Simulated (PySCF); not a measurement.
C8H8N: g tensor and hyperfine couplings

Compound: C8H8N (doublet state).
Geometry (GFN2-xTB, Å), atoms numbered from 1 in this order:
```xyz
17
C8H8N angstrom
N      2.6701    1.0298    0.7775
C      2.6176   -0.1040    0.3498
C      1.6728   -1.1448   -0.1278
C      0.3101   -0.5647   -0.2115
C     -0.3837   -0.1017   -1.2596
C     -1.6236    0.4904   -0.6893
C     -1.3125    1.0419    0.6890
C     -0.5199   -0.2177    0.9839
C     -1.9797   -0.2478    0.5869
H      1.9132    1.6988    0.9354
H      1.7191   -1.9738    0.5831
H      2.0130   -1.5030   -1.1014
H     -0.1463   -0.1357   -2.3041
H     -2.3851    0.9322   -1.3139
H     -1.5043    1.9591    1.2057
H     -0.2000   -0.4633    1.9862
H     -2.8680   -0.6838    0.9925
```

The hyperfine couplings belong to this conformer and change with its torsions.

Identity: `C1(=C[C@H]2[C@H]3[C@@H]1[C@@H]23)C/[C]=N\[H]` [radical].

Method used: UKS B3LYP, pcH-1 on C H N, non-relativistic, mean-field spin-orbit, GIAO in PySCF. Isolated species at its GFN2-xTB geometry (one conformer only). A GFN2-xTB geometry isn't a minimum of the functional, and hyperfine couplings can be far from their values at a DFT geometry. Stability of the SCF solution: not tested.

```json
{
 "g1, g2, g3": "1.99942, 2.00221, 2.00306",
 "g_iso": "2.00156",
 "Form of g": "rhombic: the two nearest values differ by 23 % of g3 − g1",
 "⟨S²⟩": "0.7549 (exact 0.7500)",
 "α and β electrons": "32, 31",
 "HOMO–LUMO gap, α and β orbitals": "4.51, 4.84 eV",
 "Total energy": "-364.23334 Eh"
}
```

Isotropic coupling and dipolar principal values T1 to T3, in mT; ρ(0) is the spin density at the nucleus (MHz turned into mT with g_iso):

```json
{"atom": "N1", "isotope": "14N", "a_iso": "4.48", "T1": "-0.33", "T2": "-0.19", "T3": "0.52", "Mulliken spin population": "0.12", "ρ(0) (bohr⁻³)": "0.3888"}
{"atom": "C2", "isotope": "13C", "a_iso": "13.92", "T1": "-1.97", "T2": "-1.73", "T3": "3.70", "Mulliken spin population": "0.68", "ρ(0) (bohr⁻³)": "0.3470"}
{"atom": "C3", "isotope": "13C", "a_iso": "3.38", "T1": "-0.31", "T2": "-0.30", "T3": "0.61", "Mulliken spin population": "0.01", "ρ(0) (bohr⁻³)": "0.0843"}
{"atom": "C4", "isotope": "13C", "a_iso": "1.24", "T1": "-0.32", "T2": "-0.04", "T3": "0.36", "Mulliken spin population": "-0.01", "ρ(0) (bohr⁻³)": "0.0308"}
{"atom": "C5", "isotope": "13C", "a_iso": "0.31", "T1": "-0.22", "T2": "-0.18", "T3": "0.40", "Mulliken spin population": "0.08", "ρ(0) (bohr⁻³)": "0.0076"}
{"atom": "C6", "isotope": "13C", "a_iso": "-0.03", "T1": "-0.01", "T2": "-0.01", "T3": "0.02", "Mulliken spin population": "-0.01", "ρ(0) (bohr⁻³)": "-0.0007"}
{"atom": "C7", "isotope": "13C", "a_iso": "0.10", "T1": "-0.02", "T2": "-0.01", "T3": "0.03", "Mulliken spin population": "0.00", "ρ(0) (bohr⁻³)": "0.0025"}
{"atom": "C8", "isotope": "13C", "a_iso": "0.11", "T1": "-0.01", "T2": "-0.01", "T3": "0.02", "Mulliken spin population": "0.00", "ρ(0) (bohr⁻³)": "0.0028"}
{"atom": "C9", "isotope": "13C", "a_iso": "0.24", "T1": "-0.03", "T2": "-0.01", "T3": "0.03", "Mulliken spin population": "0.00", "ρ(0) (bohr⁻³)": "0.0060"}
{"atom": "H10", "isotope": "1H", "a_iso": "8.23", "T1": "-0.29", "T2": "-0.13", "T3": "0.43", "Mulliken spin population": "0.11", "ρ(0) (bohr⁻³)": "0.0516"}
{"atom": "H11", "isotope": "1H", "a_iso": "-0.06", "T1": "-0.27", "T2": "-0.18", "T3": "0.45", "Mulliken spin population": "0.00", "ρ(0) (bohr⁻³)": "-0.0004"}
{"atom": "H12", "isotope": "1H", "a_iso": "0.23", "T1": "-0.27", "T2": "-0.18", "T3": "0.45", "Mulliken spin population": "0.00", "ρ(0) (bohr⁻³)": "0.0014"}
{"atom": "H13", "isotope": "1H", "a_iso": "-0.14", "T1": "-0.09", "T2": "-0.01", "T3": "0.10", "Mulliken spin population": "0.00", "ρ(0) (bohr⁻³)": "-0.0009"}
{"atom": "H14", "isotope": "1H", "a_iso": "0.03", "T1": "-0.03", "T2": "-0.02", "T3": "0.05", "Mulliken spin population": "0.00", "ρ(0) (bohr⁻³)": "0.0002"}
{"atom": "H15", "isotope": "1H", "a_iso": "-0.02", "T1": "-0.03", "T2": "-0.01", "T3": "0.05", "Mulliken spin population": "0.00", "ρ(0) (bohr⁻³)": "-0.0001"}
{"atom": "H16", "isotope": "1H", "a_iso": "0.02", "T1": "-0.05", "T2": "-0.05", "T3": "0.10", "Mulliken spin population": "0.00", "ρ(0) (bohr⁻³)": "0.0001"}
{"atom": "H17", "isotope": "1H", "a_iso": "0.05", "T1": "-0.02", "T2": "-0.01", "T3": "0.03", "Mulliken spin population": "0.00", "ρ(0) (bohr⁻³)": "0.0003"}
```

The largest Mulliken spin populations are on C2 (+0.68), N1 (+0.12), H10 (+0.11) and C5 (+0.08). No atom but C2 exceeds +0.15.

Axes: g1 points within 2° of the N1–C2 bond.

Under fast tumbling the dipolar parts average out, and these isotropic splittings remain: 1 × 1H (H10, I = 1/2, 2 lines) with 8.23 mT, 1 × 14N (N1, I = 1, 3 lines) with 4.48 mT, 1 × 1H (H13, I = 1/2, 2 lines) with 0.14 mT and 2 × 1H (H11/H12, I = 1/2, 3 lines) with 0.08 mT.

Means are taken over nuclei equivalent by connectivity, which assumes that they swap fast. The 1H value of +2.4 MHz is a mean of couplings from -1.7 to 6.4 MHz in this one geometry, not an average over conformers.

The 13C coupling of C2 (390.0 MHz) shows only in satellite lines or after enrichment, since that isotope makes up about 1.07 % of natural carbon.

The PySCF run behind this (17 atoms in its input) took 3.8 min on one thread of Intel Xeon at 2.5 GHz, with a peak memory of 1.1 GiB. The host was shared with other jobs.
